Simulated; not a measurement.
Reactions of `[SiH3][SiH]1COC1`.

Program: an electronic-structure code. Geometries: PBE0-D4/def2-TZVP. ΔE: electronic, gas phase. CCSD(T)/CBS is the MP2 limit (def2-TZVPP, def2-QZVPP) plus CCSD(T) − MP2 in def2-TZVPP, frozen cores. Elements past krypton have def2 core potentials. For Cd, Se outer-core shells are correlated without core-valence functions, which leaves a few kJ/mol of doubt a bond. Scalar relativity is left out up to krypton. Each species was taken in one conformer, which may not be the lowest.

Q: Order these by ΔE at CCSD(T)/CBS, lowest first. (An estimate is asked.)
A. `[SiH3][SiH]1COC1` → `CC1(O)[SiH2][SiH2]1`
B. `[SiH3][SiH]1COC1` + `CC[SeH]` → `CC[Se][SiH3]` + `C1OC[SiH2]1`
C. `[SiH3][SiH]1COC1` → `C=C[SiH2][SiH2]O`
D. `[SiH3][SiH]1COC1` + `[OH][Cd][SH]` → `[SiH3][O][Cd][SH]` + `C1OC[SiH2]1`
E. `[SiH3][SiH]1COC1` → `C[SiH2]C(=O)[SiH3]`
F. `[SiH3][SiH]1COC1` → `C1O[SiH2]C[SiH2]1`

A: F (-2.73 eV), C (-2.08 eV), D (-1.08 eV), E (-0.74 eV), B (-0.60 eV), A (+0.19 eV).

Largest T1 diagnostic: 0.015, for `[OH][Cd][SH]`.

Wall times of runs on species here (5 to 13 atoms): PBE0-D4/def2-TZVPP single point (10 runs), 0.65 to 4.4 s each; CCSD(T)/def2-TZVPP single point (10 runs), 8.5 s to 4.3 min each. They ran on 2 to 4 threads of various Arm Neoverse and Intel Xeon processors (where recorded). Some hosts were shared, and the program was a development build.
